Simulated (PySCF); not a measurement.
Geometries of 2 isomers of C4H8F2O2, from PBE0-D3(BJ)/def2-SVP geometry optimisation, gas phase (PySCF). One conformer each, no zero-point energy, no frequencies.

Question: Which isomer lies lower at this level?
A.
```xyz
16
angstrom
C     -0.283    1.813    0.771
C      0.090    0.428    0.319
O      1.407    0.466   -0.152
C      1.897   -0.717   -0.642
F      1.907   -1.685    0.328
O     -0.761   -0.003   -0.722
C     -1.613   -1.025   -0.409
F     -2.626   -0.590    0.403
H     -1.309    1.803    1.161
H      0.407    2.157    1.554
H     -0.228    2.500   -0.084
H      0.019   -0.299    1.151
H      1.285   -1.098   -1.478
H      2.931   -0.524   -0.964
H     -1.091   -1.841    0.128
H     -2.050   -1.388   -1.352
```
B.
```xyz
16
angstrom
C     -2.691    0.203    0.541
O     -1.316    0.101    0.813
C     -0.516    0.835   -0.005
F     -0.666    2.177    0.240
C      0.926    0.456    0.281
F      1.742    1.305   -0.424
O      1.113   -0.832   -0.112
C      2.333   -1.401    0.297
H     -2.917   -0.110   -0.495
H     -3.212   -0.468    1.236
H     -3.057    1.232    0.688
H     -0.742    0.673   -1.078
H      1.148    0.609    1.356
H      2.343   -2.440   -0.057
H      3.194   -0.865   -0.135
H      2.425   -1.396    1.398
```

Answer: A. That is `CC(OCF)OCF`, 7.2 kcal/mol below the other.

```tsv
SMILES	atoms numbered as above	E (Eh)	relative (kcal/mol)	relative (kJ/mol)	dipole (D)
CC(OCF)OCF	[CH3:1][CH:2]([O:3][CH2:4][F:5])[O:6][CH2:7][F:8]	-506.45390	0.0	0.0	1.01
CO[C@@H](F)[C@H](F)OC	[CH3:1][O:2][C@@H:3]([F:4])[C@H:5]([F:6])[O:7][CH3:8]	-506.44251	7.2	29.9	1.96
```

Timing: of two timed runs behind this (PBE0-D3(BJ)/def2-SVP geometry optimisation; inputs of 16 atoms), the shorter took 91 s of wall time and the longer 2.8 min, on one thread of Arm Neoverse N1 or Arm Neoverse V2. The hosts were shared, so the times are rough.
